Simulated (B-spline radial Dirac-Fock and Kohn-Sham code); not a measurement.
X-ray form factors of californium in several charge states

Model: relativistic Hartree-Fock (Dirac-Fock) wave functions, averaged over the configuration. Program: a radial finite-basis atomic code.

Configurations: Cf⁵¹⁺ [Kr] 4d10 4f1; Cf⁵²⁺ [Kr] 4d10; Cf⁵³⁺ [Kr] 4d9. The first column is f₀ of Cf⁵¹⁺, the others are differences from it.

```csv
s (Å⁻¹),Cf⁵¹⁺,Δ Cf⁵²⁺,Δ Cf⁵³⁺
0,47.000,-1.000,-2.000
0.05,46.960,-0.998,-1.996
0.1,46.840,-0.993,-1.984
0.15,46.640,-0.983,-1.965
0.2,46.364,-0.971,-1.938
0.25,46.012,-0.955,-1.904
0.3,45.587,-0.935,-1.863
0.35,45.093,-0.913,-1.816
0.4,44.533,-0.888,-1.763
0.45,43.912,-0.860,-1.704
0.5,43.234,-0.830,-1.641
0.6,41.727,-0.764,-1.502
0.7,40.054,-0.692,-1.351
0.8,38.259,-0.617,-1.194
0.9,36.386,-0.541,-1.034
1,34.478,-0.466,-0.878
1.1,32.573,-0.394,-0.728
1.2,30.707,-0.326,-0.589
1.4,27.203,-0.207,-0.350
1.6,24.127,-0.114,-0.170
```

Values without a named source are computed, but for edge energies of neutral atoms, which are taken from tables.
